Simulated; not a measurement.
Xe V, configuration [Kr] 4d9.75 5s2 5p2 6p0.25 (fractional occupations, a model configuration).

Method: Dirac Kohn-Sham, LDA (Slater exchange, Perdew-Wang correlation), spin-unpolarised, spherical densities, finite nucleus; open shells fill j = l - 1/2 first; Fermi nuclear charge, rms radius 4.7859 fm; computed with a radial shooting solver on a logarithmic mesh with Libxc functionals.

Energy parts (Ry):
total: -14878.72001
kinetic: 15803.15541
electron-nucleus: -36006.69079
Hartree: 5683.75658
exchange-correlation: -358.94120

Orbitals (lengths in bohr, moments of r in powers of bohr; r(90%) holds 90 % of the orbital's charge):
| orbital | occ. | eigenvalue (Ry) | r(90%) | <1/r> |
|---|---|---|---|---|
| 1s1/2 | 2 | -2525.314 | 0.0480 | 58.05 |
| 2s1/2 | 2 | -396.1678 | 0.177 | 13.58 |
| 2p1/2 | 2 | -372.6393 | 0.158 | 13.57 |
| 2p3/2 | 4 | -348.8104 | 0.166 | 12.47 |
| 3s1/2 | 2 | -83.99151 | 0.451 | 4.852 |
| 3p1/2 | 2 | -74.18918 | 0.446 | 4.767 |
| 3p3/2 | 4 | -69.66370 | 0.462 | 4.495 |
| 3d3/2 | 4 | -52.34253 | 0.438 | 4.355 |
| 3d5/2 | 6 | -51.38479 | 0.443 | 4.285 |
| 4s1/2 | 2 | -18.15285 | 1.03 | 1.976 |
| 4p1/2 | 2 | -14.67156 | 1.09 | 1.869 |
| 4p3/2 | 4 | -13.75373 | 1.13 | 1.780 |
| 4d3/2 | 4 | -8.09712 | 1.30 | 1.544 |
| 4d5/2 | 5.75 | -7.94700 | 1.32 | 1.522 |
| 5s1/2 | 2 | -4.68328 | 2.41 | 0.7821 |
| 5p1/2 | 2 | -3.74013 | 2.69 | 0.7001 |
| 5p3/2 | 0 | -3.59471 | 2.77 | 0.6741 |
| 5d3/2 | 0 | -2.27017 | 3.61 | 0.5198 |
| 5d5/2 | 0 | -2.25141 | 3.64 | 0.5152 |
| 6s1/2 | 0 | -1.96011 | 4.84 | 0.3794 |
| 6p1/2 | 0.25 | -1.65310 | 5.40 | 0.3411 |
| 6p3/2 | 0 | -1.61192 | 5.53 | 0.3323 |

The highest occupied level is 6p1/2 at -22.492 eV. The configuration is held as typed, so some empty levels lie below it. The density falls to 0.001 e/bohr^3 at r = 3.63 bohr. Summed over all electrons, <r^2> = 33.95 bohr^2, which gives a Langevin (diamagnetic) susceptibility term of -26.9 x 10^-6 cm^3/mol.

Cost: the run behind this took 0.12 s (wall time) on one thread (processor not recorded).
